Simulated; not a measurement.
Species: the carbon ion C+. Configuration: [He] 2s1.5 2p1 3d0.5 (fractional occupations, a model configuration). Method: scalar-relativistic Kohn-Sham, MS2 meta-GGA, spin-polarised, spherical densities, finite nucleus; open shells are filled with parallel spins first; meta-GGA in the generalised Kohn-Sham scheme; Fermi nuclear charge, rms radius 2.4702 fm; computed with a radial shooting solver on a logarithmic mesh with Libxc functionals.

Normalised radial functions P(r) = r R(r), r in bohr:

```
   r/bohr * 1s up, o 2s down (the largest magnitude, 1.73, reaches the edge; | marks zero, & curves that meet)
  0.02238                             | o     *
  0.02868                             |  o      *
  0.03646                             |  o         *
  0.04672                             |   o          *
  0.05987                             |   o             *
  0.07673                             |    o               *
  0.09754                             |     o                 *
    0.125                             |     o                   *
   0.1602                             |     o                    *
   0.2036                             |    o                     *
   0.2609                             |   o                    *
   0.3344                             |o                   *
   0.4285                           o |               *
   0.5447                       o     |          *
    0.698                    o        |     *
   0.8945                 o           |  *
    1.146               o             |*
    1.457                o            *
    1.867                   o         *
    2.393                       o     *
    3.066                          o  *
    3.898                            o*
    4.995                             &
    6.401                             &
    8.138                             &
    10.43                             &
    13.36                             &
    17.12                             &
```

1s up: eigenvalue -298.21 eV, 0 radial nodes, <r> = 0.269 bohr, 90 % of the charge inside 0.483 bohr. 2s down: eigenvalue -27.997 eV, 1 radial node at r = 0.373 bohr, <r> = 1.44 bohr, 90 % of the charge inside 2.25 bohr.

The run behind this took 0.32 s of wall time on one thread (processor not recorded).
